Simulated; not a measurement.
System: C4H5, net charge 0, doublet state. It need not be the lowest isomer of its formula. 
Coordinates optimised at B3LYP-D3(BJ)/def2-TZVP:
SMILES: CC1=[C]C1
```xyz
9

C      1.5809     0.0495    -0.0300
C      0.1346     0.2146     0.1156
C     -1.0085     0.6854     0.4216
C     -1.2018    -0.5998    -0.2929
H      1.9231    -0.8672     0.4562
H      1.8669    -0.0029    -1.0832
H      2.0987     0.8960     0.4264
H     -1.4310    -1.5108     0.2565
H     -1.4894    -0.6133    -1.3422
```
Charge 0, spin multiplicity 2.

Parts of the frozen-core correlation energy in 6-31G (hartree). Frozen orbitals: 4; correlated occupied orbitals by spin: 11 and 10; virtual: 31 and 32. Open shells are spin-unrestricted. No spin-orbit coupling. No relativistic terms.

| term | value |
|---|---|
| reference (HF) | -154.14496 |
| MP2 opposite-spin | [?] |
| MP2 same-spin | -0.07777 |
| CCSD correlation | [?] |
| (T) | [?] |
| T1 diagnostic | 0.035 |
| largest doubles amplitude | 0.108 |
| <S^2> of the reference | 0.959 |

Problem. Complete the blanks.

Solution. 
- MP2 opposite-spin, value: -0.25451
- CCSD correlation, value: -0.38096
- (T), value: -0.01226
